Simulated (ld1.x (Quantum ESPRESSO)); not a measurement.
Cutoff test, francium (Fr), RRKJ

```
Element                 : Fr
Generator               : ld1.x (Quantum ESPRESSO) 7.5
Type                    : norm-conserving RRKJ (Kleinman–Bylander form)
Functional              : LDA (PZ)
Relativity              : fully relativistic
Frozen core             : [Xe] 4f14 5d10 6s2
Valence charge          : 7
Reference configuration : 6p6 6d0 7s0 7p1
Partial waves           : 6p (bound): rc 3.45 bohr; 6d (bound, empty): rc 4.20 bohr; 7s (bound, empty): rc 4.10 bohr
Local potential         : the s channel
Core correction         : none
rho0                    : 0.001
```

Open shells are filled in proportion to 2j + 1 (rel_dist='average').

Occupied shells without a wave of their own: 7p. They enter only through the test configuration that unscreens the potential.

The pseudo-atom Hamiltonian at the reference potential is diagonalised in spherical Bessel functions j_l(qr) that vanish at 20 bohr, with q² up to the cutoff. All-electron valence levels (Ry): 6p1/2 -1.2623, 7p1/2 -0.1089, 6p3/2 -0.9196, 7p3/2 -0.0902, 6d3/2 -0.0871, 6d5/2 -0.0782, 7s -0.2271.

Problem. How do the lowest levels (Ry) of each channel move with the cutoff, and are there ghosts?

Solution.

| cutoff (Ry) | p1/2 #1 | p1/2 #2 | p1/2 #3 | p3/2 #1 | p3/2 #2 | d3/2 #1 | d3/2 #2 | d5/2 #1 | s #1 | s #2 | f #1 | Σ f·Δε (mRy) |
| --- | --- | --- | --- | --- | --- | --- | --- | --- | --- | --- | --- | --- |
| 8 | -1.2607 | -0.0951 | 0.0283 | -0.9194 | -0.0838 | -0.0870 | 0.0169 | -0.0781 | -0.2270 | -0.0326 | 0.0422 | 4.5 |
| 10 | -1.2622 | -0.0951 | 0.0282 | -0.9195 | -0.0838 | -0.0870 | 0.0169 | -0.0781 | -0.2271 | -0.0326 | 0.0422 | 0.8 |
| 12 | -1.2623 | -0.0952 | 0.0282 | -0.9196 | -0.0838 | -0.0870 | 0.0169 | -0.0781 | -0.2271 | -0.0326 | 0.0422 | 0.2 |
| 15 | -1.2623 | -0.0952 | 0.0282 | -0.9196 | -0.0838 | -0.0870 | 0.0169 | -0.0781 | -0.2271 | -0.0326 | 0.0422 | 0.1 |
| 400 | -1.2623 | -0.0952 | 0.0282 | -0.9197 | -0.0838 | -0.0870 | 0.0169 | -0.0781 | -0.2271 | -0.0326 | 0.0422 | 0.0 |

Result: no extra level below or beside the all-electron valence levels (p1/2, p3/2, d3/2, d5/2, s, f tested); 10 mRy is reached at 8 Ry and 1 mRy at 10 Ry.

Time and hardware: the calculation behind this took 2.6 s on one thread (processor not recorded).
